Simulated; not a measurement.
One composition, many first guesses: C2H7AlO, drawn as CC[O][AlH2]. Multiplicity 1 throughout.

Each start was first relaxed at a cheaper level, as named (PBE0 always with the D3(BJ) dispersion correction). Atoms are numbered as in this structure, which is close to the pre-relaxed start A:

```xyz
11

C     -1.3409     0.9438    -0.1709
C     -0.5476    -0.1237     0.5494
O      0.8306     0.0678     0.3712
Al     2.0715    -0.8508    -0.3081
H     -1.1699     0.8947    -1.2492
H     -2.4110     0.8153     0.0120
H     -1.0467     1.9364     0.1764
H     -0.8559    -1.1187     0.1970
H     -0.7673    -0.0831     1.6234
H      3.5113    -0.2070    -0.2863
H      1.7259    -2.2745    -0.9149
```
Charge 0, spin multiplicity 1.

Method: frozen-core MP2/def2-TZVP, restricted.

|  | start | first stationary point | final structure | point group | ΔE (kcal/mol) |
|---|---|---|---|---|---|
| A | every atom displaced at random, sigma 0.10 A; pre-relaxed with PBE0/def2-TZVP | minimum | same bonds | C1 | 0.0 |
| B | H8 moved onto Al4; pre-relaxed with PBE0/def2-TZVP | minimum | lost C–H; formed Al–H (bonds: 3 Al–H, 1 Al–O, 1 C–C, 4 C–H, 1 C–O) | Cs | 32.3 |
| C | all coordinates scaled by 1.40; pre-relaxed with PBE0/def2-TZVP | first-order saddle (Cs; mode on H/O; against the end: sorted bond angles differing by up to 47°) | same bonds | C1 | 0.0 |
| D | positions of C2 and O3 exchanged; pre-relaxed with PBE0/def2-TZVP | minimum | lost C–C, C–H, O–Al; formed C–O, C–Al, O–H (bonds: 1 Al–C, 2 Al–H, 4 C–H, 2 C–O, 1 H–O) | C1 | highest by far (total energy −397.16097 Eh, against −397.34801 Eh for A) |

A symmetric start tends to keep its symmetry and may stop on a saddle point; such points were followed down their imaginary modes. ΔE is the electronic energy of the final structure above the lowest one found. Bonds are judged by distance (1.2 times the sum of covalent radii, 1.32 for bridging hydrogen, 1.5 where pieces are held stiffly; atoms across a flat four-ring of two O, N, S or halogen bridges, and doubly bridged s-block atoms, are not joined). An optimiser finds the nearest stationary point, so a lower structure may exist.
